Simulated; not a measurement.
Polarisability of neutral radium, [Rn] 7s2, at imaginary frequency. All-electron calculation, scalar-relativistic Kohn-Sham, LB94 model potential, spin-unpolarised, spherical densities, finite nucleus; Fermi nuclear charge, rms radius 5.7211 fm. Program: a radial shooting solver on a logarithmic mesh with Libxc functionals. Response by self-consistent Sternheimer equations with the Hartree and adiabatic LDA kernel, the relativistic mass of each level held fixed and spin-orbit coupling left out.

| w (hartree) | alpha1(iw) (bohr^3) | alpha2(iw) (bohr^5) |
|---|---|---|
| 0.00266 | 168.3 | 5073 |
| 0.0143 | 166.1 | 4936 |
| 0.0360 | 155.2 | 4324 |
| 0.0697 | 128.5 | 3225 |
| 0.118 | 91.07 | 2149 |
| 0.186 | 57.83 | 1346 |
| 0.280 | 35.64 | 801.8 |
| 0.413 | 22.39 | 459.7 |
| 0.605 | 14.30 | 255.8 |
| 0.892 | 8.941 | 137.4 |
| 1.35 | 5.255 | 69.46 |
| 2.12 | 2.832 | 31.68 |
| 3.59 | 1.342 | 12.26 |
| 6.94 | 0.4918 | 3.606 |
| 17.5 | 0.1115 | 0.6114 |

Static values: alpha1 = 168.4 bohr^3 (24.95 angstrom^3; uncoupled 284.9), alpha2 = 5078 bohr^5, alpha3 = 108500 bohr^7. C6 = 2903, C8 = 373700, triple-dipole C9 = 346100 atomic units. One-pole (London) frequency 4 C6 / (3 alpha1^2) = 0.137 hartree, against 0.223 for minus the highest occupied eigenvalue. Recommended static value: 246 bohr^3 (Schwerdtfeger and Nagle, 2023 table).

Cost: the run behind this took 0.99 s (wall time) on one thread (processor not recorded).
